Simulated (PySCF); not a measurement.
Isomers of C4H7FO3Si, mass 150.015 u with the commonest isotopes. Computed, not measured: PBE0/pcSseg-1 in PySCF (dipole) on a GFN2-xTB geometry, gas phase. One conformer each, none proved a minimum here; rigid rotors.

Problem. Order these by dipole moment, smallest first.
A. `[CH3:1][C@@H:2]([F:3])[Si@H:4]([CH:5]=[O:6])[C:7](=[O:8])[OH:9]` with C1–C2–Si4–C5 -177°, C2–Si4–C5–O6 -112°, C2–Si4–C7–O8 -149°, Si4–C7–O9–H 176°
B. `[CH3:1][C@@H:2]([F:3])[Si@H:4]([CH:5]=[O:6])[O:7][CH:8]=[O:9]` with C1–C2–Si4–C5 -66°, C2–Si4–C5–O6 67°, C2–Si4–O7–C8 176°, Si4–O7–C8–O9 3°
C. `[OH:1][CH2:2][C:3]1=[C:4]([O:5][SiH2:6][OH:7])[C@H:8]1[F:9]` with H–O1–C2–C3 -174°, O1–C2–C3–C4 20°, C3–C4–O5–Si6 12°, C4–O5–Si6–O7 -4°, O5–Si6–O7–H -20°
D. `[O:1]=[CH:2][C@@H:3]1[O:4][C@H:5]([F:6])[O:7][CH2:8][SiH2:9]1` with O1–C2–C3–O4 178°, C2–C3–O4–C5 -79°, C3–O4–C5–F6 64°, O4–C5–O7–C8 70°, C5–O7–C8–Si9 -61°
E. `[O:1]=[C:2]([OH:3])[C@@H:4]1[CH2:5][CH2:6][O:7][Si@H:8]1[F:9]` with O1–C2–O3–H 0°, O1–C2–C4–C5 16°, C2–C4–C5–C6 -87°, C4–C5–C6–O7 -38°, C5–C6–O7–Si8 29°, C6–O7–Si8–F9 -123°

Solution. E (1.68 D), D (2.00 D), A (2.74 D), B (2.90 D), C (3.68 D).

Problem. Order these by rotational constant A, largest first.
A. `[OH:1][CH2:2][C:3]1=[C:4]([O:5][SiH2:6][OH:7])[C@H:8]1[F:9]` with H–O1–C2–C3 -174°, O1–C2–C3–C4 20°, C3–C4–O5–Si6 12°, C4–O5–Si6–O7 -4°, O5–Si6–O7–H -20°
B. `[CH3:1][O:2][C@H:3]1[O:4][CH:5]=[C:6]([F:7])[SiH2:8][O:9]1` with C1–O2–C3–O4 65°, O2–C3–O4–C5 69°, C3–O4–C5–C6 14°, C5–C6–Si8–O9 7°, C6–Si8–O9–C3 -42°
C. `[O:1]=[C:2]([OH:3])[C@@H:4]1[CH2:5][CH2:6][O:7][Si@H:8]1[F:9]` with O1–C2–O3–H 0°, O1–C2–C4–C5 16°, C2–C4–C5–C6 -87°, C4–C5–C6–O7 -38°, C5–C6–O7–Si8 29°, C6–O7–Si8–F9 -123°
D. `[CH3:1][C@@H:2]([F:3])[Si@H:4]([CH:5]=[O:6])[C:7](=[O:8])[OH:9]` with C1–C2–Si4–C5 -177°, C2–Si4–C5–O6 -112°, C2–Si4–C7–O8 -149°, Si4–C7–O9–H 176°
E. `[O:1]=[CH:2][C@@H:3]1[O:4][C@H:5]([F:6])[O:7][CH2:8][SiH2:9]1` with O1–C2–C3–O4 178°, C2–C3–O4–C5 -79°, C3–O4–C5–F6 64°, O4–C5–O7–C8 70°, C5–O7–C8–Si9 -61°

Solution. B (2163 MHz), C (2057 MHz), E (1929 MHz), A (1708 MHz), D (1541 MHz).

Problem. Order these by rotational constant B, smallest first.
A. `[O:1]=[CH:2][C@@H:3]1[O:4][C@H:5]([F:6])[O:7][CH2:8][SiH2:9]1` with O1–C2–C3–O4 178°, C2–C3–O4–C5 -79°, C3–O4–C5–F6 64°, O4–C5–O7–C8 70°, C5–O7–C8–Si9 -61°
B. `[CH3:1][C@@H:2]([F:3])[Si@H:4]([CH:5]=[O:6])[C:7](=[O:8])[OH:9]` with C1–C2–Si4–C5 -177°, C2–Si4–C5–O6 -112°, C2–Si4–C7–O8 -149°, Si4–C7–O9–H 176°
C. `[OH:1][CH2:2][C:3]1=[C:4]([O:5][SiH2:6][OH:7])[C@H:8]1[F:9]` with H–O1–C2–C3 -174°, O1–C2–C3–C4 20°, C3–C4–O5–Si6 12°, C4–O5–Si6–O7 -4°, O5–Si6–O7–H -20°
D. `[O:1]=[C:2]([OH:3])[C@@H:4]1[CH2:5][CH2:6][O:7][Si@H:8]1[F:9]` with O1–C2–O3–H 0°, O1–C2–C4–C5 16°, C2–C4–C5–C6 -87°, C4–C5–C6–O7 -38°, C5–C6–O7–Si8 29°, C6–O7–Si8–F9 -123°
E. `[CH3:1][C@@H:2]([F:3])[Si@H:4]([CH:5]=[O:6])[O:7][CH:8]=[O:9]` with C1–C2–Si4–C5 -66°, C2–Si4–C5–O6 67°, C2–Si4–O7–C8 176°, Si4–O7–C8–O9 3°
F. `[CH3:1][O:2][C@H:3]1[O:4][CH:5]=[C:6]([F:7])[SiH2:8][O:9]1` with C1–O2–C3–O4 65°, O2–C3–O4–C5 69°, C3–O4–C5–C6 14°, C5–C6–Si8–O9 7°, C6–Si8–O9–C3 -42°

Solution. E (961.9 MHz), C (1046 MHz), B (1078 MHz), F (1170 MHz), D (1198 MHz), A (1344 MHz).

| SMILES | point group | Ia (u·Å²) | Ib (u·Å²) | Ic (u·Å²) | κ | μa (D) | μb (D) | μc (D) |
| --- | --- | --- | --- | --- | --- | --- | --- | --- |
| O=C[C@@H]1O[C@H](F)OC[SiH2]1 | C1 | 262.02 | 375.89 | 496.69 | -0.28 | 1.06 | 1.54 | 0.70 |
| O=C(O)[C@@H]1CCO[Si@H]1F | C1 | 245.74 | 421.97 | 563.75 | -0.48 | 1.51 | 0.26 | 0.69 |
| OCC1=C(O[SiH2]O)[C@H]1F | C1 | 295.88 | 483.19 | 730.93 | -0.30 | 0.05 | 3.59 | 0.78 |
| C[C@@H](F)[Si@H](C=O)OC=O | C1 | 258.64 | 525.37 | 669.74 | -0.65 | 0.15 | 2.69 | 1.08 |
| CO[C@H]1OC=C(F)[SiH2]O1 | C1 | 233.61 | 432.11 | 519.21 | -0.67 | 1.97 | 0.51 | 0.59 |
| C[C@@H](F)[Si@H](C=O)C(=O)O | C1 | 327.93 | 468.80 | 676.02 | -0.17 | 1.60 | 2.15 | 0.60 |

Cost: 6 timed runs behind this (PBE0/pcSseg-1 NMR shielding; inputs of 16 atoms) needed 34 to 63 s of wall time each (median 51 s), on one thread of various Arm Neoverse processors. The hosts were shared, so the times are rough.
